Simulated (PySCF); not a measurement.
NICS in one family of compounds.

Definitions: NICS(0) = −σiso at the ring centroid; NICS(1) = −σiso and NICS(1)zz = −σzz at ±1 Å along the ring normal z. Level: GIAO PBE0/pcSseg-1 (PySCF, non-relativistic, gas phase) on the GFN2-xTB geometries, one conformer each. Atom numbers follow the mapped SMILES.

Task: Order these rings by mean NICS(1)zz, lowest (most negative) first (ppm).
A. ring N3–N4–C5–C7–C8 in `[CH3:1][CH2:2][n:3]1[n:4][c:5]([F:6])[cH:7][c:8]1[F:9]`
B. ring N3–C4–C5–C6–N8 in `[CH3:1][CH2:2][n:3]1[cH:4][cH:5][c:6]([F:7])[n:8]1`
C. ring N3–N4–C5–C7–C8 in `[CH3:1][CH2:2][n:3]1[n:4][c:5]([F:6])[cH:7][c:8]1[C:9]([F:10])([F:11])[F:12]`

Result: B (-27.8), C (-26.7), A (-24.7).

```
              SMILES                                                 ring  NICS(0)  NICS(1)  NICS(1)zz  HOMA  rms pucker (Å)  ring atoms with four or more neighbours
        CCn1ccc(F)n1  5-membered ring with 2 N; formal bonds all aromatic    -14.6    -11.1      -27.8  0.97            0.00                                        0
CCn1nc(F)cc1C(F)(F)F  5-membered ring with 2 N; formal bonds all aromatic    -14.6    -11.1      -26.7  0.97            0.00                                        0
       CCn1nc(F)cc1F  5-membered ring with 2 N; formal bonds all aromatic    -16.3    -10.4      -24.7  0.95            0.00                                        0
```

NICS(0) gives another order. The isotropic NICS(1) ties some rings at the printed digit and otherwise keeps the order. HOMA uses Krygowski's 1993 parameters. NICS(1) and NICS(1)zz are means over the two faces.

Timing: 3 timed runs behind this (PBE0/pcSseg-1 NMR shielding; inputs of 15 to 18 atoms) needed 22 s to 2.2 min of wall time each, on one thread of Arm Neoverse V2 (where recorded). Some hosts were shared with other jobs, which can slow a run.
